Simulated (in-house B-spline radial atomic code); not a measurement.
Radial electron density of neutral thorium, [Rn] 6d2 7s2. Level of theory: scalar-relativistic (X2C) HSE06, spin-polarised, spherical fractional occupations, Fermi nucleus of rms radius 5.7848 fm; calculated with a B-spline radial code for spherical atoms.

Caution: exact exchange at fractional occupations of open shells leaves self-interaction of up to several eV.

One-electron X2C: radii and densities carry no picture-change correction, so inner-shell <1/r> comes out high (for 1s by about 2 % at Z = 33, 5 % at 54, 10 % at 75, 30 % at 118) and <r> low.

Columns: r (bohr), 4πr²n(r) (electrons per bohr), bar.

```
0.000222    5.541 #
0.000281    7.485 ##
0.000356    10.04 ###
0.000451    13.37 ###
0.000571    17.67 ####
0.000723     23.2 ######
0.000915    30.21 ########
 0.00116    39.04 ##########
 0.00147    49.85 #############
 0.00186    62.63 ################
 0.00235    77.19 ###################
 0.00298    93.28 ########################
 0.00377    109.3 ############################
 0.00477    123.6 ###############################
 0.00604    133.8 ##################################
 0.00765    137.5 ###################################
 0.00969    133.6 ##################################
  0.0123    123.9 ###############################
  0.0155    114.7 #############################
  0.0197    114.4 #############################
  0.0249    129.4 #################################
  0.0315    155.2 #######################################
  0.0399    174.5 ############################################
  0.0505    169.5 ###########################################
   0.064    146.5 #####################################
   0.081    138.2 ###################################
   0.103    158.3 ########################################
    0.13      166 ##########################################
   0.164    132.2 #################################
   0.208    100.9 #########################
   0.264    112.7 ############################
   0.334    115.2 #############################
   0.422     77.7 ####################
   0.535    44.96 ###########
   0.677    36.65 #########
   0.857    28.36 #######
    1.09    16.43 ####
    1.37    10.38 ###
    1.74    7.339 ##
     2.2    4.424 #
    2.79     2.35 #
    3.53    1.388 
    4.47   0.7962 
    5.66   0.3291 
    7.17   0.0863 
    9.07  0.01332 
    11.5 0.001024 
    14.5 3.894e-05
```

On this grid the curve has 4 maxima, near 0.00765, 0.0399, 0.13, 0.334 bohr.

The 7s down radial function P(r) = rR(r), positive near the nucleus:

```json
{"r (bohr)": "0.000222", "P": "0.01166"}
{"r (bohr)": "0.000356", "P": "0.01567"}
{"r (bohr)": "0.000571", "P": "0.02073"}
{"r (bohr)": "0.000915", "P": "0.02697"}
{"r (bohr)": "0.00147", "P": "0.03432"}
{"r (bohr)": "0.00235", "P": "0.04191"}
{"r (bohr)": "0.00377", "P": "0.04787"}
{"r (bohr)": "0.00604", "P": "0.04794"}
{"r (bohr)": "0.00969", "P": "0.0353"}
{"r (bohr)": "0.0155", "P": "0.003696"}
{"r (bohr)": "0.0249", "P": "-0.0419"}
{"r (bohr)": "0.0399", "P": "-0.06351"}
{"r (bohr)": "0.064", "P": "-0.005381"}
{"r (bohr)": "0.103", "P": "0.08567"}
{"r (bohr)": "0.164", "P": "0.01015"}
{"r (bohr)": "0.264", "P": "-0.1232"}
{"r (bohr)": "0.422", "P": "0.08028"}
{"r (bohr)": "0.677", "P": "0.1206"}
{"r (bohr)": "1.09", "P": "-0.2475"}
{"r (bohr)": "1.74", "P": "-0.05883"}
{"r (bohr)": "2.79", "P": "0.4766"}
{"r (bohr)": "4.47", "P": "0.5069"}
{"r (bohr)": "7.17", "P": "0.1859"}
{"r (bohr)": "11.5", "P": "0.02111"}
```

Timing: the calculation behind this took 1.3 s on one thread (processor not recorded).
